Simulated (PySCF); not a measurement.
## Property card for methyl buta-2,3-dienoate (`C=C=CC(=O)OC`)

Compound: methyl buta-2,3-dienoate, C5H6O2.
SMILES with atom numbers: `[CH2:1]=[C:2]=[CH:3][C:4](=[O:5])[O:6][CH3:7]` (hydrogens: H8, H9 on C1; H10 on C3; H11, H12, H13 on C7)

Structural features include: ester and allene or cumulene.

From PBE0-D3(BJ)/def2-SVP geometry optimisation, gas phase (PySCF):

```
Point group                  : Cs
Rotational constants A, B, C : 9.842, 1.358, 1.213 GHz
```

CAM-B3LYP/def2-SVPD ground state and vertical TDDFT (core frozen in the response) (PySCF):

```
Dipole moment                                                     : 1.51 D
HOMO energy                                                       : -9.42 eV
LUMO energy                                                       : -0.10 eV
HOMO–LUMO gap                                                     : 9.32 eV
Lowest singlet excitation                                         : 5.16 eV (240 nm, f = 0.000)
Strongest line among the 6 lowest singlet transitions             : S6 at 7.51 eV (165 nm, f = 0.514)
Static isotropic polarisability                                   : 72.4 au
Electronic spatial extent ⟨r²⟩ about the centre of nuclear charge : 952 bohr²
```

Monoisotopic mass from the formula: 98.0368 u.

No computed singlet falls in the visible range (750 to 380 nm, 1.65 to 3.26 eV); S1 lies 1.90 eV above its blue end. The rotational constants make it an asymmetric top with κ = (2B − A − C)/(A − C) = -0.97, nearer the prolate limit (−1). The polarisability is 10.73 Å³ as a volume (1 au = 0.148185 Å³), or 1.39 au for each of the 52 electrons. A dipole of 1.51 D is allowed in Cs, and pure rotational transitions are dipole-allowed. S1 lies 4.16 eV below the HOMO–LUMO gap. The 6 singlets span 5.16 to 7.51 eV, and their oscillator strengths add up to 0.98. In atomic units the dipole is 0.60 e·bohr (1 au = 2.5417 D). The principal polarisabilities are 47.6, 58.2 and 111.3 au; their mean is the isotropic value.

The values belong to the conformer `[CH2:1]=[C:2]=[CH:3][C:4](=[O:5])[O:6][CH3:7]`: C2–C3–C4–O5 0°, C3–C4–O6–C7 180°.

Wall time of the runs with 13 atoms in the input: TDDFT CAM-B3LYP/def2-SVPD, 71 s; PBE0-D3(BJ)/def2-SVP geometry optimisation, 86 s. They ran on one thread (processor not recorded). Each time covers all that its run computed.
